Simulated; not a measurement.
Program: an electronic-structure code.

The input (input.yaml):

```yaml
crystal:
  periodic: [false, false, false]
  atoms:
    - { symbol: Ge, position_ang: [-0.023349, -0.025861, -0.008524] }
    - { symbol: F, position_ang: [0.024794, -0.068626, 1.599988] }
    - { symbol: F, position_ang: [1.755266, -0.004013, -0.484835] }
    - { symbol: F, position_ang: [-0.867245, 1.300685, -0.708324] }
    - { symbol: Cl, position_ang: [-1.093084, -1.736719, -0.660942] }
basis:
  gaussian: { orbitals: def2-mTZVP }
hamiltonian:
  xc: pbe
  dispersion: d4
md:
  timestep: 1.0
  n_steps: 25
  ensemble: berendsen
  temperature: 1000.0
  initial_velocities: maxwell_boltzmann
  seed: 809574
  friction: 0.01
```

Run as:

```bash
$ dft run input.yaml --threads 2 --pin off --max-ram 3072MiB --backend cpu --events-out ev --progress --plain --runs-dir out
```

Question: What happens when this is run?

Answer: The input was rejected before any iteration.

```
Error: YAML parse error: error: line 17 column 13: unknown variant `berendsen`, expected one of nve, nve_milne, nvt_langevin, nvt_nose_hoover, npt_langevin
  --> <input>:17:13
   |
15 |   timestep: 1.0
16 |   n_steps: 25
17 |   ensemble: berendsen
   |             ^ unknown variant `berendsen`, expected one of nve, nve_milne, nvt_langevin, nvt_nose_hoover, npt_langevin
18 |   temperature: 1000.0
19 |   initial_velocities: maxwell_boltzmann
```

Timing: the PBE-D4/def2-mTZVP dynamics run behind this (5 atoms in its input) lasted 0.02 s of wall time on 2 threads of Arm Neoverse V2. The host was shared with other jobs. The program was a development build.
